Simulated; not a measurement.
Ar3+, configuration [Ne] 3s2 3p1 3d2 (not the ground configuration). All-electron calculation, scalar-relativistic Kohn-Sham, BLYP, spin-unpolarised, spherical densities, finite nucleus; Fermi nuclear charge, rms radius 3.4274 fm. Program: a radial shooting solver on a logarithmic mesh with Libxc functionals.

Unscreened Slater integrals over Kohn-Sham orbitals (eV). Empty in this configuration: 4s.

\begin{tabular}{lr}
integral & value \\ \hline
F0(3d,3d) & 15.146 \\
F2(3d,3d) & 7.3629 \\
F4(3d,3d) & 4.6591 \\
F0(3d,3p) & 16.309 \\
F2(3d,3p) & 7.9794 \\
G1(3d,3p) & 9.9846 \\
G3(3d,3p) & 6.0894 \\
F0(3d,3s) & 16.828 \\
G2(3d,3s) & 7.6453 \\
F0(3d,2p) & 20.507 \\
F2(3d,2p) & 3.3516 \\
G1(3d,2p) & 2.1961 \\
G3(3d,2p) & 1.2379 \\
F0(3d,4s) & 9.6034 \\
G2(3d,4s) & 1.5085 \\
F0(3p,3p) & 17.814 \\
F2(3p,3p) & 9.0474 \\
F0(3p,3s) & 18.448 \\
G1(3p,3s) & 12.329 \\
F0(3p,2p) & 24.118 \\
F2(3p,2p) & 4.5977 \\
G0(3p,2p) & 1.8669 \\
G2(3p,2p) & 1.9003 \\
F0(3p,4s) & 9.8859 \\
G1(3p,4s) & 0.94190 \\
F0(3s,3s) & 19.162 \\
F0(3s,2p) & 25.392 \\
G1(3s,2p) & 2.0786 \\
F0(3s,4s) & 9.9935 \\
G0(3s,4s) & 0.66712 \\
F0(2p,2p) & 66.586 \\
F2(2p,2p) & 30.989 \\
F0(2p,4s) & 11.125 \\
G1(2p,4s) & 0.39534 \\
F0(4s,4s) & 7.9373 \\
\end{tabular}

Derived for the open shells (J is the average intra-shell exchange parameter used in DFT+U). 3p: J = F2/5 = 1.809 eV. 3d: Racah B = F2/49 - 5 F4/441 = 0.09744 eV, C = 35 F4/441 = 0.3698 eV, C/B = 3.79, F4/F2 = 0.633, J = (F2 + F4)/14 = 0.8587 eV.

The run behind this took 0.08 s of wall time on one thread (processor not recorded).
